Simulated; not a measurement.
All-electron atom: Os4+ in [Kr] 4d10 4f14 5s2 5p5.5 5d4 6p0.5 (fractional occupations, a model configuration).

Method: Dirac Kohn-Sham, PBEsol, spin-unpolarised, spherical densities, finite nucleus; open shells are shared between the two j in proportion to 2j + 1; Fermi nuclear charge, rms radius 5.4126 fm; computed with a radial shooting solver on a logarithmic mesh with Libxc functionals.

Energy parts (Ry):
| part | energy |
|---|---|
| total | -34537.7401 |
| kinetic | 39181.0808 |
| electron-nucleus | -86268.4724 |
| Hartree | 13217.9153 |
| exchange-correlation | -668.2638 |

Orbitals (lengths in bohr, moments of r in powers of bohr; r(90%) holds 90 % of the orbital's charge):
| orbital | occ. | eigenvalue (Ry) | r(90%) | <r^4> | <1/r> | small-component weight |
|---|---|---|---|---|---|---|
| 1s1/2 | 2 | -5421.256 | 0.0324 | 5.132e-07 | 90.38 | 8.25e-02 |
| 2s1/2 | 2 | -946.6526 | 0.116 | 0.00007594 | 22.08 | 1.88e-02 |
| 2p1/2 | 2 | -906.8080 | 0.102 | 0.00004546 | 22.05 | 1.89e-02 |
| 2p3/2 | 4 | -794.3320 | 0.113 | 0.00006782 | 18.31 | 1.69e-02 |
| 3s1/2 | 2 | -223.1158 | 0.285 | 0.002788 | 8.107 | 6.22e-03 |
| 3p1/2 | 2 | -205.2300 | 0.276 | 0.002447 | 8.025 | 6.17e-03 |
| 3p3/2 | 4 | -180.7044 | 0.297 | 0.003289 | 7.054 | 5.61e-03 |
| 3d3/2 | 4 | -150.6333 | 0.270 | 0.002211 | 6.950 | 5.50e-03 |
| 3d5/2 | 6 | -145.3182 | 0.276 | 0.002418 | 6.724 | 5.34e-03 |
| 4s1/2 | 2 | -49.98113 | 0.620 | 0.06444 | 3.418 | 2.07e-03 |
| 4p1/2 | 2 | -42.46778 | 0.634 | 0.06970 | 3.309 | 1.98e-03 |
| 4p3/2 | 4 | -36.70003 | 0.682 | 0.09349 | 2.970 | 1.77e-03 |
| 4d3/2 | 4 | -24.34538 | 0.722 | 0.1166 | 2.761 | 1.57e-03 |
| 4d5/2 | 6 | -23.27658 | 0.739 | 0.1277 | 2.681 | 1.51e-03 |
| 4f5/2 | 6 | -7.62641 | 0.896 | 0.2973 | 2.263 | 1.13e-03 |
| 4f7/2 | 8 | -7.41920 | 0.910 | 0.3159 | 2.231 | 1.10e-03 |
| 5s1/2 | 2 | -10.33149 | 1.42 | 1.793 | 1.363 | 4.99e-04 |
| 5p1/2 | 1.83333 | -7.97344 | 1.56 | 2.558 | 1.243 | 4.25e-04 |
| 5p3/2 | 3.66667 | -7.02681 | 1.69 | 3.510 | 1.128 | 3.68e-04 |
| 5d3/2 | 1.6 | -3.80178 | 2.22 | 10.23 | 0.8684 | 2.26e-04 |
| 5d5/2 | 2.4 | -3.69259 | 2.27 | 11.24 | 0.8451 | 2.16e-04 |
| 5f5/2 | 0 | -1.38221 | 4.66 | 192.2 | 0.3961 | 5.01e-05 |
| 5f7/2 | 0 | -1.37775 | 4.68 | 195.7 | 0.3939 | 4.98e-05 |
| 6s1/2 | 0 | -3.11268 | 3.24 | 47.80 | 0.5663 | 1.13e-04 |
| 6p1/2 | 0.166667 | -2.50291 | 3.68 | 78.84 | 0.4987 | 9.08e-05 |
| 6p3/2 | 0.333333 | -2.33360 | 3.91 | 100.8 | 0.4656 | 8.22e-05 |

The highest occupied level is 6p3/2 at -31.750 eV. The configuration is held as typed, so some empty levels lie below it. Summed over all electrons, <r^2> = 35.43 bohr^2, which gives a Langevin (diamagnetic) susceptibility term of -28.1 x 10^-6 cm^3/mol. The electron density at the nucleus is 1.673e+06 e/bohr^3. The density falls to 0.001 e/bohr^3 at r = 3.55 bohr.

Run time: the calculation behind this took 0.23 s of wall time on one thread (processor not recorded).
